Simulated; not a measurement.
A nudged elastic band was laid between two geometries of CH6BClS (10 atoms, charge 0, multiplicity 1).

The calculation used RKS PBE/def2-SVP.

| Quantity | Value |
| --- | --- |
| movable images | 7 |
| climbing image | yes |
| spring | 50.0 eV/Å² |
| optimiser | quadratic models (default) |
| start path | through a guess of the saddle point |
| force threshold | 0.03 eV/Å |
| iteration limit | 60 |
| end points | relaxed |

First end point:

```xyz
10
Properties=species:S:1:pos:R:3
B 0.131 0.093 0.220
Cl 0.218 -0.829 1.814
C 1.413 -0.010 -0.722
H 1.456 -1.048 -1.118
H 1.366 0.663 -1.604
H 2.374 0.164 -0.193
H -0.978 0.052 -0.297
S 0.047 2.161 0.787
H 1.102 2.207 1.655
H -0.845 2.024 1.811
```

Last end point:

```xyz
10
Properties=species:S:1:pos:R:3
B 0.105 0.909 -0.366
Cl -0.374 -0.933 2.682
C 1.420 0.157 -0.749
H 1.360 -0.856 -0.289
H 1.474 -0.020 -1.844
H 2.361 0.630 -0.407
H -0.981 0.592 -0.814
S -0.017 2.290 0.788
H 1.304 2.408 1.119
H -0.369 0.299 2.233
```

Problem. Which bonds break or form, and what moves?

Solution. Bonds broken: B1–Cl2, S8–H10. Bonds formed: Cl2–H10. CH6BClS becomes CH5BS + ClH.

Problem. Give the energies along the band, and the barrier.

Solution. The run converged. The highest image is number 4 of 0 to 8, 51.7 kJ/mol above the first end and 38.6 kJ/mol above the last; the last end lies 13.1 kJ/mol above the first. Another band between the same ends (7 images) ends at a top of the same energy, where a vibrational analysis finds 1 clearly imaginary mode. The orbitals stay closed-shell, which can raise the energy where a bond breaks towards radicals; this wasn't checked here.

| image | path coordinate (Å) | energy (kJ/mol) | B1–Cl2 (Å) | S8–H10 (Å) | Cl2–H10 (Å) |
| --- | --- | --- | --- | --- | --- |
| 0 | 0.00 | 0.0 | 1.84 | 1.36 | 3.04 |
| 1 | 0.48 | 1.7 | 1.84 | 1.36 | 2.86 |
| 2 | 0.95 | 7.1 | 1.86 | 1.37 | 2.51 |
| 3 | 1.43 | 25.1 | 1.95 | 1.42 | 1.98 |
| 4 | 1.91 | 51.7 | 2.22 | 1.73 | 1.50 |
| 5 | 2.44 | 28.9 | 2.76 | 2.13 | 1.34 |
| 6 | 2.98 | 15.9 | 3.27 | 2.38 | 1.31 |
| 7 | 3.51 | 13.7 | 3.53 | 2.47 | 1.31 |
| 8 | 4.04 | 13.1 | 3.59 | 2.49 | 1.31 |

Problem. What is the geometry of the highest image?

Solution. 
```xyz
10
Properties=species:S:1:pos:R:3
B 0.026 0.416 0.053
Cl -0.026 -0.557 2.045
C 1.390 0.050 -0.643
H 1.449 -1.031 -0.885
H 1.452 0.601 -1.608
H 2.287 0.319 -0.048
H -1.056 0.078 -0.384
S -0.176 2.209 0.802
H 1.145 2.459 1.043
H -0.205 0.932 1.976
```

The band took 16 iterations and of the order of 7 core-minutes.

Run time: 3.4 min on 2 threads of Intel(R) Xeon(R) Platinum 8259CL CPU @ 2.50GHz (Skylake/Cascade Lake), with other jobs on the host, peak memory 0.15 GiB.
